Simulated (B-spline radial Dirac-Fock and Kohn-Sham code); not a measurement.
Relative photoemission cross sections at 4000 eV: 3d3/2, 3d5/2, Eu to Pu

The computed values come from an atomic code on a B-spline grid: independent-particle photoionisation in a Dirac-Hartree-Slater potential with a Latter tail, all multipoles, thresholds from Dirac-Fock ΔSCF. Cross sections are relative to C 1s, computed as 0.7121 kb at this energy; β is from the dipole term. Free atoms in their tabulated ground configurations, whose changes along a row show as steps; without correlation, outer binding energies come out low.

```
 Z  element  σ 3d3/2  σ 3d5/2  β 3d5/2  binding 3d5/2 (eV)
63       Eu     35.1     48.9     1.20              1136.3
64       Gd     38.3     53.3     1.21              1198.6
65       Tb     41.7     58.0     1.21              1243.1
66       Dy     45.3     62.9     1.22              1298.0
67       Ho     49.1     68.1     1.22              1353.8
68       Er     53.1     73.6     1.22              1410.6
69       Tm     57.3     79.4     1.23              1468.4
70       Yb     61.8     85.5     1.23              1527.2
71       Lu     66.4     91.9     1.23              1596.9
72       Hf     71.3     98.6     1.22              1668.4
73       Ta     76.5      106     1.22              1741.6
74        W     81.8      113     1.22              1816.7
75       Re     87.4      121     1.21              1893.5
76       Os     93.2      128     1.21              1972.1
80       Hg      119      163     1.16              2303.1
81       Tl      126      173     1.15              2396.4
82       Pb      133      183     1.13              2491.7
86       Rn      164      225     1.03              2893.0
88       Ra      181      249     0.95              3115.5
89       Ac      190      261     0.90              3228.4
90       Th      199      274     0.84              3343.0
91       Pa      207      286     0.78              3448.1
92        U      217      299     0.70              3559.9
93       Np      227      312     0.60              3672.9
94       Pu      230      326     0.49              3781.9
```
